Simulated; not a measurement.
Values are calculated unless marked as measured or tabulated.
Exchange energies: the exact (Fock) value of the Kohn-Sham orbitals and density-functional approximations, in hartree. Species: Am [Rn] 5f7 7s2; Po4+ [Hg]. Code: a radial shooting solver on a logarithmic mesh with Libxc functionals. Model: non-relativistic Kohn-Sham, exchange-only B88, spin-polarised, spherical densities, point nucleus. Every spin shell is full or empty, so the densities are truly spherical. Functionals are evaluated on that one density, not self-consistently.

| functional | Am | Po4+ |
|---|---|---|
| exact | -454.715 | -372.014 |
| LDA | -438.75 | -358.08 |
| PBE | -453.24 | -370.68 |
| PBEsol | -447.13 | -365.38 |
| PW91 | -454.94 | -372.10 |
| PW86 | -452.73 | -370.44 |
| WC | -452.13 | -369.67 |
| SOGGA | -447.10 | -365.36 |
| B86b | -454.69 | -371.93 |
| G96 | -456.90 | -373.68 |
| EV93 | -452.23 | -370.03 |
| TPSS | -452.61 | -370.32 |
| revTPSS | -450.70 | -368.61 |
| MS2 | -451.68 | -369.47 |
| Tao-Mo | -450.98 | -368.85 |
| MVS | -454.90 | -372.24 |

Of two timed runs behind this, the shorter needed 0.26 s of wall time and the longer 0.31 s, on one thread (processor not recorded).
